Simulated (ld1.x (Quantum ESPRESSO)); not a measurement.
Building the RRKJ potential for Zr (Z = 40) (PW91, scalar-relativistic).

```
Element                 : Zr (Z = 40)
Generator               : ld1.x (Quantum ESPRESSO) 7.5
Type                    : norm-conserving RRKJ (Kleinman–Bylander form)
Functional              : PW91
Relativity              : scalar-relativistic
Frozen core             : [Ar] 3d10
Valence charge          : 12
Reference configuration : 4s2 4p6 4d2 5s1.5 5p0.5
Partial waves           : 4s (bound): rc 2.10 bohr; 4p (bound): rc 1.55 bohr; 4d (bound): rc 2.15 bohr
Local potential         : all-electron potential smoothed inside 1.70 bohr (lloc = -1)
Core correction         : Bessel-smoothed model core, default radius (core density twice the valence density)
rho0                    : 0.005
```

Occupied shells without a wave of their own: 5p, 5s. They enter only through the test configuration that unscreens the potential, and ld1.x also counts them in the model core charge.

All-electron outer shells of the reference configuration (PW91, scalar-relativistic, ld1.x):

| shell | level (eV) | outermost node (bohr) | outermost maximum (bohr) |
| --- | --- | --- | --- |
| 3p | -318.39 | 0.18 | 0.40 |
| 3d | -175.47 | – | 0.35 |
| 4s | -55.19 | 0.55 | 1.08 |
| 4p | -33.14 | 0.56 | 1.17 |
| 5s | -4.86 | 1.47 | 3.11 |
| 4d | -4.19 | 0.58 | 1.59 |
| 5p | -1.80 | 1.70 | 4.10 |

Problem. Estimate the cutoffs (Ry, on a coarse ladder) from which the occupation-weighted sum of valence levels, in a spherical-Bessel basis at the reference potential, stays within 10 and 1 mRy of its value at 400 Ry.

Solution. 55 Ry and 90 Ry.

Problem. What does a ghost test show?

Solution. No extra level below or beside the all-electron valence levels (s, p, d, f tested).

Problem. Which valence shell sets the plane-wave cutoff?

Solution. 4p: its level needs 60 Ry to come within 1 mRy, against 45 Ry for 5p.

Problem. Tests: 4s2 4p6 4d2 5s2 5p0; 4s2 4p6 4d2 5s1 5p0; 4s2 4p6 4d2 5s0 5p0; 4s2 4p6 4d2 5s1.5 5p0; 4s2 4p6 4d2 5s1 5p1; 4s2 4p6 4d2 5s0 5p1; 4s2 4p6 4d1 5s2 5p0. Which has the largest error in its energy relative to the reference configuration, and how large is it?

Solution. 4s2 4p6 4d2 5s0 5p0, with -326 meV (all-electron minus pseudo) on +18.66 eV.

ld1.x takes every shell without a wave as core, so the model core holds the 5p, 5s electrons as well and exchange and correlation see them twice. This cancels in the reference configuration, but the file is broken for other ones, and its errors say nothing about a proper core correction.

The run behind this took 3 s of wall time on one thread (processor not recorded).
